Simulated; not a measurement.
Reactions of `C[O][Sn][NH2]`.

Computed with an electronic-structure code on PBE0-D4/def2-TZVP structures; ΔE is electronic, products minus reactants. CBS: MP2 limit from def2 TZ/QZ plus the TZ coupled-cluster correction, frozen cores. This one scheme is used for every species. Functionals use def2-TZVPP. Elements past krypton have def2 core potentials. For Ge, In, Sn, Te outer-core shells are correlated without core-valence functions, which leaves a few kJ/mol of doubt a bond. Scalar relativity is left out up to krypton. One conformer a species, not always the lowest.

```csv
reaction,r2SCAN-D4 (kcal/mol),revPBE-D4 (kcal/mol),PBE0-D4 (kcal/mol),ωB97M-V (kcal/mol),CCSD(T)/CBS(def2) (kcal/mol)
`C[O][Sn][NH2]` + `[GeH3][TeH]` → `C[Te][GeH3]` + `[NH2][Sn][OH]`,-13.1,-13.3,-13.3,-13.4,-15.2
`C[O][Sn][NH2]` + CH₃OH → `C[O][Sn][O]C` + NH₃,-6.2,-6.6,-5.6,-5.8,-6.2
`C[O][Sn][NH2]` + `C[S][In]([Cl])[Cl]` → `C[O][Sn][S]C` + `[NH2][In]([Cl])[Cl]`,7.4,6.3,6.9,7.8,6.9
`C[O][Sn][NH2]` + `O[SiH3]` → `[NH2][Sn][O][SiH3]` + CH₃OH,-4.8,-4.3,-5.5,-5.5,-5.7
`C[O][Sn][NH2]` + H–F → `[NH2][Sn][F]` + CH₃OH,-11.7,-10.2,-11.0,-11.9,-9.6
`C[O][Sn][NH2]` + `N[SiH](O)O` → `CO[SiH](N)O` + `[NH2][Sn][OH]`,0.7,1.1,0.5,0.1,0.7
```

Largest T1 diagnostic: 0.017, for `C[O][Sn][O]C`.

Wall times of runs on species here (2 to 12 atoms): revPBE-D4/def2-TZVPP single point (16 runs), 0.15 to 4.7 s each; PBE0-D4/def2-TZVP vibrational analysis (15 runs), 1.2 s to 2.9 min each. They ran on 2 to 4 threads of various AMD EPYC and Arm Neoverse processors (where recorded). Some hosts were shared, so the times are rough. The program was a development build.
